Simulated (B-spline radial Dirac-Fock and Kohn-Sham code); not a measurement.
## How the levels of hassium move as electrons are removed

These are calculated numbers from a radial finite-basis atomic code; the model is Dirac-Fock ΔSCF + Breit + QED. Each ion is free and in its tabulated ground configuration. Correlation and solid-state effects are left out.

Reference: Hs⁶³⁺, [Kr] 4d9, with 1s 176688.1 eV, 2s 38409.2 eV, 2p3/2 28632.6 eV, 3p1/2 12374.8 eV, 4p1/2 5597.8 eV, Kα1 (K-L3) 148055.5 eV, Kβ1 (K-M3) 166465.1 eV, Lℓ (L3-M1) 15777.2 eV. Shifts from it, in eV (a dash: the subshell is empty, belongs to an open shell averaged over j, or its hole state is left out as unreliable):

| ion | configuration | 1s | 2s | 2p3/2 | 3p1/2 | 4p1/2 | Kα1 | Kβ1 | Lℓ |
| --- | --- | --- | --- | --- | --- | --- | --- | --- | --- |
| Hs⁶⁴⁺ | [Kr] 4d8 | +129.6 | +127.7 | +127.0 | +116.0 | +92.2 | +2.59 | +17.28 | +12.32 |
| Hs⁶⁵⁺ | [Kr] 4d7 | +260.5 | +256.6 | +255.2 | +233.0 | +185.0 | +5.27 | +34.95 | +24.91 |
| Hs⁶⁶⁺ | [Kr] 4d6 | +392.6 | +386.6 | +384.6 | +350.9 | +278.4 | +8.03 | +53.00 | +37.75 |
| Hs⁶⁷⁺ | [Kr] 4d5 | +526.0 | +517.8 | +515.1 | +469.7 | +372.4 | +10.88 | +71.44 | +50.85 |
| Hs⁶⁸⁺ | [Kr] 4d4 | ? | ? | ? | ? | ? | ? | ? | ? |

**Question.** Give the missing shifts for Hs⁶⁸⁺.

**Answer.** 1s +660.6, 2s +650.2, 2p3/2 +646.8, 3p1/2 +589.4, 4p1/2 +466.9, Kα1 +13.81, Kβ1 +90.27, Lℓ +64.21 (eV).

Over this range K (1s) moves by +660.6 eV and Kα1 by +13.8 eV: a line is a difference of two levels that shift in the same direction.
